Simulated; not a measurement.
Species: He+. Configuration: 1s0.5 2s0.5 (fractional occupations, a model configuration).

Calculated with a radial shooting solver on a logarithmic mesh with Libxc functionals: scalar-relativistic Kohn-Sham, exchange-only LDA, spin-polarised, spherical densities, point nucleus; open shells are filled with parallel spins first.

Energy parts (hartree):
| part | energy |
|---|---|
| total | -1.23872 |
| kinetic | 1.23886 |
| electron-nucleus | -2.48635 |
| Hartree | 0.28965 |
| exchange | -0.28088 |

Orbitals (lengths in bohr, moments of r in powers of bohr; r(90%) holds 90 % of the orbital's charge):
| orbital | occ. | eigenvalue (hartree) | <r> | <1/r> | <r^2> | r(90%) |
|---|---|---|---|---|---|---|
| 1s up | 0.5 | -1.76363 | 0.7357 | 2.044 | 0.7249 | 1.31 |
| 2s up | 0.5 | -0.32177 | 3.275 | 0.4426 | 12.48 | 4.98 |
| 2p up | 0 | -0.29196 | 2.914 | 0.4334 | 10.23 | 4.68 |
| 3s up | 0 | -0.10064 | 7.982 | 0.1828 | 72.75 | 11.7 |
| 3d up | 0 | -0.09062 | 6.411 | 0.1842 | 47.67 | 9.82 |

The highest occupied level is 2s up at -8.756 eV. Summed over all electrons, <r^2> = 6.604 bohr^2, which gives a Langevin (diamagnetic) susceptibility term of -5.23 x 10^-6 cm^3/mol. Spin moment in Bohr magnetons: 1.

Cost: the run behind this took 0.05 s on one thread (processor not recorded).
